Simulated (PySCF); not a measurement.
ClO2W (SMILES [O]=[W](=[O])[Cl]), doublet, geometry from GFN2-xTB (such geometries of metal compounds can be far from the true shape) (the multiplicity is a formal guess) (core potentials on W); CAMB3LYP/def2-SV(P) in PySCF.

Starting point, a job that works:

Input for PySCF:
```python
from pyscf import gto, scf, dft

mol = gto.M(
    atom='''
W     0.105693   -0.145365    0.116326
O     1.675714   -0.570546   -0.302818
O    -0.638817   -0.855543    1.444022
Cl   -0.948029    1.303864   -1.043396
''',
    basis='def2-sv(p)',
    ecp={'W': 'def2-sv(p)'},
    charge=0,
    spin=1,
    verbose=3,
)

mf = dft.UKS(mol)
mf.xc = 'camb3lyp'
mf.kernel()
```

It converges to -677.44356 Eh.

Edit:
```diff
     atom='''
-W     0.105693   -0.145365    0.116326
-O     1.675714   -0.570546   -0.302818
-O    -0.638817   -0.855543    1.444022
-Cl   -0.948029    1.303864   -1.043396
+W     0.19973167   -0.27469934    0.21982354
+O     3.16664132   -1.07817536   -0.57224320
+O    -1.20718844   -1.61674232    2.72880595
+Cl   -1.79151566    2.46394658   -1.97173200
 ''',
```

Question: Predict the outcome of the edited job.

Answer: Coordinates in bohr were typed where the program reads ångström. The run doesn't converge: `SCF not converged.`.

Edit:
```diff
 mf.xc = 'camb3lyp'
+mf.max_cycles = 200
+mf.conv_tol = 1e-2
 mf.kernel()
```

Question: What happens when this is run?

Answer: mf.max_cycles is no attribute (max_cycle is), and conv_tol is loose. The run ends without an error, but with the wrong result: -677.44339 Eh against -677.44356 Eh for the correct input (0.106 kcal/mol). Signs: <S^2> 0.75 in place of 0.76.

Edit:
```diff
 mf = dft.UKS(mol)
-mf.xc = 'camb3lyp'
+mf.xc = 'camb3ylp'
 mf.kernel()
```

Question: What does the program do after this edit?

Answer: The functional is misspelt as camb3ylp. The run stops with an error: `KeyError: "LibXCFunctional: name 'CAMB3YLP' not found."`.

Edit:
```diff
     charge=0,
-    spin=1,
+    spin=2,
 )
```

Question: What does the program do after this edit?

Answer: spin was given the multiplicity 2S+1, but PySCF reads 2S. The run stops with an error: `RuntimeError: Electron number 47 and spin 2 are not consistent`.
